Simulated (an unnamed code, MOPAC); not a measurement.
C$_{12}$H$_{23}$N$_{3}$Sn, SMILES `C[N](C)[Sn]([c]1ccccc1)([N](C)C)[N](C)C`, neutral singlet in the gas phase. In the def2 sets core potentials replace the inner electrons of Sn.

Cartesian coordinates (Å):
SMILES: C[N](C)[Sn]([c]1ccccc1)([N](C)C)[N](C)C
```xyz
39

C     -1.0268    -0.8309    -2.7490
N     -1.3158     0.1483    -1.7354
C     -2.6811     0.6069    -1.7555
Sn    -0.3505     0.0778     0.0630
C      1.7196    -0.3099    -0.2828
C      2.5101    -0.8874     0.7197
C      3.8766    -1.0820     0.5189
C      4.4674    -0.6973    -0.6841
C      3.6914    -0.1130    -1.6844
C      2.3249     0.0817    -1.4843
N     -0.8271     1.8807     0.8857
C     -0.6974     3.0579     0.0657
C     -0.4909     2.1061     2.2682
N     -1.0367    -1.2384     1.4659
C     -0.6781    -2.6293     1.3855
C     -2.3455    -1.0165     2.0249
H      0.0170    -1.1761    -2.6834
H     -1.1651    -0.4037    -3.7623
H     -1.6771    -1.7311    -2.6927
H     -2.9106     1.1265    -2.7071
H     -3.4218    -0.2160    -1.6535
H     -2.8638     1.3205    -0.9372
H      2.0590    -1.1865     1.6704
H      4.4836    -1.5350     1.3069
H      5.5379    -0.8503    -0.8414
H      4.1530     0.1948    -2.6261
H      1.7278     0.5477    -2.2737
H     -1.4063     3.8439     0.3923
H     -0.9232     2.8262    -0.9867
H      0.3184     3.5091     0.0984
H     -0.5666     1.1713     2.8450
H     -1.1858     2.8365     2.7272
H      0.5364     2.5065     2.4132
H     -0.6345    -3.0856     2.3946
H      0.3159    -2.7589     0.9290
H     -1.3961    -3.2376     0.7930
H     -2.3924    -1.3663     3.0753
H     -3.1529    -1.5470     1.4745
H     -2.5927     0.0564     2.0223
```
Charge 0, spin multiplicity 1.

All levels are single points at this geometry (PBE0-D3(BJ)/def2-SVP); Pople sets use spherical d functions. Orbital energies aren't observables, and empty levels follow the basis.

```tsv
level	HOMO (eV)	LUMO (eV)	gap (eV)	dipole (D)	vertical IE, Delta-SCF (eV)
CAM-B3LYP-D3(BJ)/def2-SVP in the unnamed code	-6.88	0.54	7.42	1.24	–
PBE-D3(BJ)/def2-SVP in the unnamed code	-4.25	-1.44	2.81	1.10	6.46
PBE0-D3(BJ)/def2-SVP in the unnamed code	-5.55	-0.60	4.95	1.20	6.98
AM1 in MOPAC	-8.20	-0.13	8.07	1.12	–
PM3 in MOPAC	-8.50	-0.86	7.65	0.57	–
PM6 in MOPAC	-7.66	0.41	8.07	0.89	–
PM7 in MOPAC	-7.44	0.36	7.80	0.94	–
```

The unnamed code is a program for electronic structure.
